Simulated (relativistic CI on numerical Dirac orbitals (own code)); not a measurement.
# Mc LXXX: sensitivity of the levels to the model

Base calculation: Dirac-Coulomb-Breit CI, separate exchange-only KLI orbitals for each configuration, model QED (radiative potential, 1s self-energy scaled to tabulated hydrogen-like ionisation energies up to Z = 110 and extrapolated), unscaled Slater integrals.

Configuration list (outside the closed core [Ar] 3d10): 4s²4p⁶, 4s²4p⁵4d, 4s²4p⁵4f, 4s4p⁶4d, 4s4p⁶4f, 4s²4p⁵5s, 4p⁶4d², 4p⁵4d³, 4p⁵4d²4f, 4p⁵4d²5s, 4p⁶4f², 4p⁵4d4f², 4p⁵4f³, 4p⁵4f²5s. Double excitations out of closed p, d and f shells are left out; levels of such configurations are missing from the list, as are those of other unlisted configurations, and high levels can miss mixing partners.

The lowest level and the first level of each name with at least 55 % of one term (blank where a level has no safe partner in the second run):

```tsv
Level	Base (eV)	Shift (eV)
4s²4p⁶ ¹S0	0.00	0.00
4s²4p⁵4d ³P°0	303.81	+0.22
4s²4p⁵4d ³P°1	315.77	+0.22
4s²4p⁵4d ³F°4	499.04	+0.22
4s²4p⁵4d ³D°3	513.55	+0.22
4s²4p⁵4d ¹P°1	546.64	+0.22
4s²4p⁵4f ³D1	860.43	+2.16
4s²4p⁵4f ³G5	926.38	+2.16
4s²4p⁵4f ³F4	939.15	+2.16
4s²4p⁵4f ¹D2	939.44	+2.16
4s²4p⁵4d ³F°2	1407.20	+0.23
4s4p⁶4d ³D1	1659.02	+0.22
4s4p⁶4d ³D2	1666.25	+0.22
4s4p⁶4d ³D3	1845.09	+0.24
4s4p⁶4d ¹D2	1860.31	+0.23
4s²4p⁵4f ³G3	1961.56	+2.16
4s²4p⁵5s ³P°2	2034.06	+1.65
4s²4p⁵5s ¹P°1	2038.67	+1.65
4s4p⁶4f ³F°2	2212.75	+2.16
4s4p⁶4f ³F°3	2216.73	+2.16
4s4p⁶4f ³F°4	2273.12	+2.16
4s4p⁶4f ¹F°3	2280.91	+2.16
```

At this charge energies of transitions that change n are usually good to better than 1 %, and those within a shell (Δn = 0) to a few per cent.

(1) One thing was changed in a second run, which moved the levels as shown. Which?
A. P86 correlation estimate
B. QED terms removed
C. non-relativistic limit
D. configuration mixing switched off
E. Breit term removed

Answers

(1) A. P86 correlation estimate. A correlation estimate moves all levels of a configuration together before mixing; mixed levels move by a weighted share.

LS names give the leading component of a level, which can be under half, so a name can repeat, a term be missing and a line seem to break the LS rules.

Of two timed runs behind this, the shorter took 0.9 s of wall time and the longer 0.93 s, on one thread of Intel Xeon 6975P-C (Granite Rapids). The hosts were shared, so the times are rough.
